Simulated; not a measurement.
Reactions of C2H6N2O (`N=C(N)CO`).

Calculated with an electronic-structure code (gas phase, PBE0-D4/def2-TZVP geometries, no zero-point term in ΔE). CCSD(T)/CBS is the MP2 limit (def2-TZVPP, def2-QZVPP) plus CCSD(T) − MP2 in def2-TZVPP, frozen cores. This one scheme is used for every species, atoms too. For atomizations the MP2-based limit and the directly extrapolated one differ by several kJ/mol either way, and by 10 to 25 for some Ge, Se and Sn compounds, so smaller differences from it don't rank the levels. Functionals use def2-TZVPP. B3LYP here is the variant with VWN-RPA as its local correlation; programs differ in this. Open shells (•) are unrestricted, without spin–orbit coupling. Spin–orbit coupling would lower the free atoms: a little for C, O. def2 core potentials past Kr. Bonds to Te are less sure, by a few kJ/mol each and by 10 to 20 or more in all where they break to atoms, as the def2 sets lack core-valence functions. Each species was taken in one conformer, which may not be the lowest.

```tsv
reaction	B3LYP-D4 (kcal/mol)	CCSD/CBS(def2) (kcal/mol)	PBE-D4 (kcal/mol)	B2PLYP (kcal/mol)	CCSD(T)/CBS(def2) (kcal/mol)
`N=C(N)CO` → `NC1NCO1`	27.1	24.2	24.7	26.4	24.6
`N=C(N)CO` + BH₃ → `BCC(=N)N` + H₂O	-20.8	-22.7	-22.5	-20.9	-23.0
`N=C(N)CO` + CH₃SH → `CSC(=N)N` + CH₃OH	2.2	3.9	1.1	2.8	3.0
`N=C(N)CO` + H₂ → `N=CCO` + NH₃	-6.5	-9.6	-5.4	-8.0	-8.6
`N=C(N)CO` + H₂ → `CC(=N)N` + H₂O	-23.4	-26.3	-22.6	-24.7	-25.4
`N=C(N)CO` + H₂O → `N=C(O)CO` + NH₃	1.5	1.8	1.7	1.1	1.9
`N=C(N)CO` → `NC(N)=CO`	11.5	11.4	11.0	12.2	11.4
`N=C(N)CO` → 2 C• + 6 H• + 2 N• + O•	1025.0	999.5	1058.2	1011.4	1018.9
`N=C(N)CO` → `[CH2]` (triplet) + `N=C(N)O`	91.5	90.8	94.5	90.7	93.7
`N=C(N)CO` + H₂Te → `N=C(N)[TeH]` + CH₃OH	2.9	4.4	2.0	3.3	3.3
```

Largest T1 diagnostic: 0.014, for `N=C(N)[TeH]`.

Wall-clock times of runs on species here (2 to 12 atoms): PBE0-D4/def2-TZVPP single point (18 runs), 0.05 to 3 s each; B3LYP-D4/def2-TZVPP single point (18 runs), 0.1 to 4 s each; MP2/def2-QZVPP single point (10 runs), 14 to 25 s each; CCSD(T)/def2-TZVPP single point (18 runs), 0.1 s to 2.2 min each. They ran on 2 to 4 threads of various AMD EPYC, Arm Neoverse and Intel Xeon processors (where recorded). Some hosts were shared, so the times are rough. The program was a development build.
